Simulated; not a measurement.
Values are calculated unless marked as measured or tabulated.
Q: All-electron atom: No64+ in [Kr] 4d2. Level of theory: scalar-relativistic Kohn-Sham, SCAN, spin-polarised, spherical densities, finite nucleus; open shells are filled with parallel spins first (spin-orbit coupling, left out, can overturn this in heavy ions); meta-GGA in the generalised Kohn-Sham scheme; Fermi nuclear charge, rms radius 5.9 fm (estimated from 0.836 A^(1/3) + 0.57 fm) (a radial shooting solver on a logarithmic mesh with Libxc functionals). Some entries of the table are withheld. Estimate them.

orbital  occ.  eigenvalue (hartree)  <1/r> (bohr^-1)
1s up       1             -5659.346            149.8
1s down     1             -5659.337            149.8
2s up       1             -1219.379            35.45
2s down     1             -1219.257            35.45
2p up       3             -999.7003            27.66
2p down     3             -999.5789            27.66
3s up       1             -418.9704            13.08
3s down     1             -418.8960            13.08
3p up       3             -358.4901            10.95
3p down     3             -358.4027            10.95
3d up       5             -315.6769              (1)
3d down     5             -315.5392              (2)
4s up       1             -198.1567              (3)
4s down     1             -197.6689              (4)
4p up       3                   (5)            5.462
4p down     3                   (6)            5.459
4d up       2             -158.8417            5.050

A: 
(1) 3d up <1/r> (bohr^-1): 10.00
(2) 3d down <1/r> (bohr^-1): 10.00
(3) 4s up <1/r> (bohr^-1): 6.241
(4) 4s down <1/r> (bohr^-1): 6.241
(5) 4p up eigenvalue (hartree): -176.0162
(6) 4p down eigenvalue (hartree): -175.5386

Time and hardware: the run behind this took 0.2 s (wall time) on one thread (processor not recorded).
